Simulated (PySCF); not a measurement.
**Spinor energies of Cm⁵³⁺ (curium, charge +53)**

Start: [Kr] 4d7; 4d3/2 filled at m_j = -3/2, -1/2, +1/2, +3/2; 4d5/2 filled at m_j = +1/2, +3/2, +5/2. Calculated with PySCF 2.14 in an even-tempered Gaussian basis (16 s from 8.3 bohr⁻², ratio 2.8; 14 p from 11 bohr⁻², ratio 2.8; 9 d from 11 bohr⁻², ratio 2.8; 3 f from 44 bohr⁻², ratio 3): generalised Hartree-Fock with the X2C-1e Hamiltonian and a Gaussian nucleus; one run each with spin-orbit coupling (SO) switched off, then screened by Boettger's factors.

```json
{"spinor shell": "1s1/2", "electrons": "2", "ε, spin-free (eV)": "-131835.5", "ε, screened SO (eV)": "-131728.3", "weight of nominal j (screened SO)": "1.000", "rms radius, screened SO (bohr)": "0.0143"}
{"spinor shell": "2s1/2", "electrons": "2", "ε, spin-free (eV)": "-27472.2", "ε, screened SO (eV)": "-27436.1", "weight of nominal j (screened SO)": "1.000", "rms radius, screened SO (bohr)": "0.0580"}
{"spinor shell": "2p1/2", "electrons": "2", "ε, spin-free (eV)": "-23046.8", "ε, screened SO (eV)": "-26572.5", "weight of nominal j (screened SO)": "1.000", "rms radius, screened SO (bohr)": "0.0484"}
{"spinor shell": "2p3/2", "electrons": "4", "ε, spin-free (eV)": "-23046.8", "ε, screened SO (eV)": "-21830.5", "weight of nominal j (screened SO)": "1.000", "rms radius, screened SO (bohr)": "0.0584"}
{"spinor shell": "3s1/2", "electrons": "2", "ε, spin-free (eV)": "-9103.8", "ε, screened SO (eV)": "-9090.6", "weight of nominal j (screened SO)": "1.000", "rms radius, screened SO (bohr)": "0.147"}
{"spinor shell": "3p1/2", "electrons": "2", "ε, spin-free (eV)": "-7860.8", "ε, screened SO (eV)": "-8702.6", "weight of nominal j (screened SO)": "1.000", "rms radius, screened SO (bohr)": "0.139"}
{"spinor shell": "3p3/2", "electrons": "4", "ε, spin-free (eV)": "-7860.8", "ε, screened SO (eV)": "-7557.6", "weight of nominal j (screened SO)": "1.000", "rms radius, screened SO (bohr)": "0.158"}
{"spinor shell": "3d3/2", "electrons": "4", "ε, spin-free (eV)": "-6839.8", "ε, screened SO (eV)": "-6973.3", "weight of nominal j (screened SO)": "1.000", "rms radius, screened SO (bohr)": "0.136"}
{"spinor shell": "3d5/2", "electrons": "6", "ε, spin-free (eV)": "-6839.8", "ε, screened SO (eV)": "-6740.7", "weight of nominal j (screened SO)": "1.000", "rms radius, screened SO (bohr)": "0.141"}
{"spinor shell": "4s1/2", "electrons": "2", "ε, spin-free (eV)": "-4086.3", "ε, screened SO (eV)": "-4081.3", "weight of nominal j (screened SO)": "1.000", "rms radius, screened SO (bohr)": "0.305"}
{"spinor shell": "4p1/2", "electrons": "2", "ε, spin-free (eV)": "-3633.2", "ε, screened SO (eV)": "-3913.8", "weight of nominal j (screened SO)": "1.000", "rms radius, screened SO (bohr)": "0.302"}
{"spinor shell": "4p3/2", "electrons": "4", "ε, spin-free (eV)": "-3633.2", "ε, screened SO (eV)": "-3529.8", "weight of nominal j (screened SO)": "1.000", "rms radius, screened SO (bohr)": "0.336"}
{"spinor shell": "4d3/2", "electrons": "4", "ε, spin-free (eV)": "-3241.9", "ε, screened SO (eV)": "-3281.8", "weight of nominal j (screened SO)": "0.998", "rms radius, screened SO (bohr)": "0.317"}
{"spinor shell": "4d5/2", "electrons": "3", "ε, spin-free (eV)": "-3241.9", "ε, screened SO (eV)": "-3209.5", "weight of nominal j (screened SO)": "0.998", "rms radius, screened SO (bohr)": "0.326"}
```

```csv
quantity,spin-free,screened SO
E (hartree),-29133.23498,-29250.91908
M_J,9/2,9/2
⟨J²⟩,24.750,24.751
⟨L²⟩,12.000,16.681
⟨S²⟩,3.750,2.637
```

Each row is a mean over spinors that exchange with the open shell spreads, by up to 29.704 eV (4p3/2).

Breit and QED terms are absent; they matter most for the inner s and p1/2 levels.

Densities and radii are taken from the X2C orbitals without a picture-change correction, which distorts them close to the nucleus.

Without spin-orbit coupling the j labels of p, d and f shells carry no meaning; the spin-free column gives the mean over the occupied spinors of each nl shell.

Cost: of two timed runs behind this, the shorter needed 8.4 s of wall time and the longer 21 s, on one thread of Arm Neoverse V1. The hosts were shared with other jobs, which can slow a run. Work shared with other runs, such as the integrals, isn't counted.
